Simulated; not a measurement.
Reactions of BH₆NSi₂ (`[SiH3][SiH]1BN1`).

Computed with an electronic-structure code on PBE0-D4/def2-TZVP structures; ΔE is electronic, products minus reactants. CBS: MP2 limit from def2 TZ/QZ plus the TZ coupled-cluster correction, frozen cores. This one scheme is used for every species. DFT in def2-TZVPP. For Br outer-core shells are correlated without core-valence functions, which leaves a few kJ/mol of doubt a bond. Scalar relativity is left out up to krypton. Each species was taken in one conformer, which may not be the lowest.

```tsv
reaction	PBE0-D4 (kJ/mol)	ωB97X-V (kJ/mol)	CCSD(T)/CBS(def2) (kJ/mol)
`[SiH3][SiH]1BN1` + NH₃ → `N[SiH3]` + `B1N[SiH2]1`	-24	-37	-36
`[SiH3][SiH]1BN1` + `N[Si](N)(O)O` → `N[Si](N)(O)O[SiH3]` + `B1N[SiH2]1`	-84	-100	-102
`[SiH3][SiH]1BN1` + PH₃ → `[SiH3]P` + `B1N[SiH2]1`	-11	-14	-15
`[SiH3][SiH]1BN1` + `O[Si]1(Cl)CO1` → `[SiH3]O[Si]1(Cl)CO1` + `B1N[SiH2]1`	-80	-96	-98
`[SiH3][SiH]1BN1` + `NC1CC1` → `[SiH3]C1CC1` + `N[SiH]1BN1`	-107	-117	-124
`[SiH3][SiH]1BN1` + `F[SiH2]CS` → `F[SiH2]C[SiH3]` + `S[SiH]1BN1`	-117	-122	-125
`[SiH3][SiH]1BN1` + `CC(N)=O` → `N[SiH]1BN1` + `CC(=O)[SiH3]`	18	4	-7
`[SiH3][SiH]1BN1` + `COB(O)F` → `COB(F)O[SiH3]` + `B1N[SiH2]1`	-66	-84	-85
`[SiH3][SiH]1BN1` + `[OH][Al]([OH])[Br]` → `[OH][Al]([Br])[O][SiH3]` + `B1N[SiH2]1`	-84	-101	-103
```

Largest T1 diagnostic: 0.015, for `CC(=O)[SiH3]`.

Wall times of runs on species here (4 to 14 atoms): PBE0-D4/def2-TZVPP single point (22 runs), 0.46 to 6 s each on 2 to 4 threads, plus one NVIDIA H100 GPU for one of the runs; PBE0-D4/def2-TZVP vibrational analysis (19 runs), 7.5 s to 3.4 min each on 2 to 4 threads. They ran on various AMD EPYC, Arm Neoverse and Intel Xeon processors (where recorded). Some hosts and some GPUs were shared, and the program was a development build.
